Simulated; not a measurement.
The aim was a calculation of ClCu (SMILES [Cl][Cu]), singlet, geometry from GFN2-xTB (such geometries of metal compounds can be far from the true shape) with SVWN5/cc-pVDZ run with an electronic-structure code.

The program was given this input:
Input:
```yaml
crystal:
  atoms:
    - {symbol: Cu, position_ang: [-0.00000000, -0.00000000, -0.75781346]}
    - {symbol: Cl, position_ang: [0.00000000, 0.00000000, 1.29274060]}
basis:
  gaussian:
    orbitals: cc-pVDZ
hamiltonian:
  xc: {name: SVWN5}
```

What the program printed (banner, timings and long lists left out):

```
Error: YAML parse error: error: line 2 column 3: crystal: missing field `lattice` (a structure is typed as `lattice` and `atoms`, a molecule's as `atoms` in Å alone, or read from a run's directory, `checkpoint`)
 --> <input>:2:3
  |
1 | crystal:
2 |   atoms:
  |   ^ crystal: missing field `lattice` (a structure is typed as `lattice` and `atoms`, a molecule's as `atoms` in Å alone, or read from a run's directory, `checkpoint`)
3 |     - {symbol: Cu, position_ang: [-0.00000000, -0.00000000, -0.7578…
4 |     - {symbol: Cl, position_ang: [0.00000000, 0.00000000, 1.2927406…
  |
```

### Question
Diagnose this run.

### Answer
periodic was left out. The program stops before any SCF cycle: `Error: YAML parse error: error: line 2 column 3: crystal: missing field 'lattice' (a structure is typed as 'lattice' and 'atoms', a molecule's as 'atoms' in Å alone, or read from a run's directory, 'checkpoint')`. Mend: periodic: [false, false, false].
```diff
 crystal:
+  periodic: [false, false, false]
   atoms:
```
The mended run converges to -2096.56264 Eh.
